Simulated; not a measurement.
All-electron atom: Lr2+ in [Rn] 5f14 7d1 (not the ground configuration). All-electron calculation, scalar-relativistic Kohn-Sham, r2SCAN, spin-polarised, spherical densities, finite nucleus; open shells are filled with parallel spins first (spin-orbit coupling, left out, can overturn this in heavy ions); meta-GGA in the generalised Kohn-Sham scheme; Fermi nuclear charge, rms radius 5.95 fm (estimated from 0.836 A^(1/3) + 0.57 fm). Program: a radial shooting solver on a logarithmic mesh with Libxc functionals.

Normalised radial functions P(r) = r R(r), r in bohr:

r,6s down,6p up
0.002586,0.1494,0.0153
0.003618,0.1574,0.0253
0.005063,0.1511,0.0409
0.007029,0.1222,0.0639
0.009835,0.0608,0.0967
0.01376,-0.0345,0.1369
0.01926,-0.1463,0.1741
0.02695,-0.2239,0.1833
0.03771,-0.1887,0.1269
0.05235,0.0002,-0.0135
0.07326,0.2541,-0.1929
0.1025,0.2851,-0.2404
0.1434,-0.0829,-0.0077
0.2007,-0.4361,0.3139
0.2787,-0.1206,0.2311
0.3899,0.5492,-0.2959
0.5456,0.3779,-0.4781
0.7635,-0.6101,0.1370
1.068,-1.1200,0.8403
1.483,-0.7983,0.9339
2.076,-0.2928,0.5554
2.904,-0.0513,0.1819
4.064,-0.0036,0.0299
5.687,-0.0001,0.0021
7.895,0.0000,0.0000
11.05,0.0000,0.0000
15.46,0.0000,0.0000

6s down: eigenvalue -92.565 eV, 5 radial nodes at r = 0.0123, 0.0523, 0.135, 0.295, 0.627 bohr, <r> = 1.18 bohr, 90 % of the charge inside 1.67 bohr. 6p up: eigenvalue -50.954 eV, 4 radial nodes at r = 0.0510, 0.145, 0.327, 0.722 bohr, <r> = 1.48 bohr, 90 % of the charge inside 2.14 bohr.

The calculation behind this took 0.38 s of wall time on one thread of Arm Neoverse V2. The host was shared with other jobs, which can slow a run.
